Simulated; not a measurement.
Cl III, 15 electrons, occupied as [Ne] 3s2 3p2.75 3d0.25 (fractional occupations, a model configuration).

Method: non-relativistic Kohn-Sham, PBE, spin-polarised, spherical densities, point nucleus; open shells are filled with parallel spins first; computed with a radial shooting solver on a logarithmic mesh with Libxc functionals.

Energy parts (hartree):
| part | energy |
|---|---|
| total | -458.45588 |
| kinetic | 457.96174 |
| electron-nucleus | -1076.18809 |
| Hartree | 187.03067 |
| exchange-correlation | -27.26019 |

Orbitals (lengths in bohr, moments of r in powers of bohr; <r^-3> diverges for s and p1/2):
orbital  occ.  eigenvalue (hartree)  <r^-3>    <r^2>      <r^4>      <r>
1s up       1             -101.7990       -  0.01123  0.0003247  0.09142
1s down     1             -101.7789       -  0.01123  0.0003245  0.09140
2s up       1             -10.27223       -   0.2362     0.1006   0.4459
2s down     1             -10.25184       -   0.2358    0.09986   0.4457
2p up       3              -8.09720   101.3   0.2063    0.09083   0.4069
2p down     3              -8.06927   101.2   0.2058    0.08991   0.4067
3s up       1              -1.71268       -    2.374      8.932    1.439
3s down     1              -1.56444       -    2.418      9.457    1.449
3p up    2.75              -1.22992   9.916    2.922      14.29    1.584
3p down     0              -1.08776   9.764    3.062      16.11    1.616
3d up    0.25              -0.56534  0.5374    5.281      54.58    2.086
4s up       0              -0.48211       -    15.26      338.2    3.683
3d down     0              -0.45321  0.4745    6.386      82.33    2.279
4p up       0              -0.36939   1.717    20.29      604.1    4.239

The highest occupied level is 3d up at -15.384 eV. The configuration is held as typed, so some empty levels lie below it. Virial ratio -V/T = 2.00108. The density falls to 0.001 e/bohr^3 at r = 3.34 bohr. The spin density at the nucleus is -0.3388 e/bohr^3 (1s -0.3710, 2s 0.1277, 3s -0.0956), a Fermi contact field of -17.8 T.

The run behind this took 0.12 s on one thread (processor not recorded).
